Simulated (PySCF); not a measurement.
Level of theory: TPSSh-D3(BJ)/def2-TZVP // PBE0-D3(BJ)/def2-SVP (PySCF 2.14.0). Gas-phase values, no solvent. One relaxed conformer stands for a flexible species; it need not be the lowest. Excitations are Tamm–Dancoff values on a coarser integration grid. The basis has no diffuse functions, so Rydberg states are missing or too high.

Reference species (SMILES): `[Cl][In]([Cl])[Cl]` (neutral, multiplicity 1).

```
Item                  Result
-------------------  -------
S1–T1 gap (TDA)      0.32 eV
T1 excitation (TDA)  4.37 eV
S1 excitation (TDA)  4.69 eV
HOMO–LUMO gap        5.18 eV
```

Changed species: `C[N](C)[In]([Cl])[N](C)C` (C–N–In–Cl torsion -4°, Cl–In–N–C torsion 4°) (2 of 3 Cl replaced by N(CH3)2; the reference has 0 of 3 Cl replaced by N(CH3)2).

Question: Give the shifts of the S1–T1 gap (TDA), T1 excitation (TDA), S1 excitation (TDA) and HOMO–LUMO gap.

Answer: the S1–T1 gap (TDA) goes up by 0.05 eV, to 0.37 eV; the T1 excitation (TDA) decreases by 1.59 eV, to 2.78 eV; the S1 excitation (TDA) drops by 1.55 eV, to 3.14 eV; the HOMO–LUMO gap falls by 1.56 eV, to 3.62 eV.
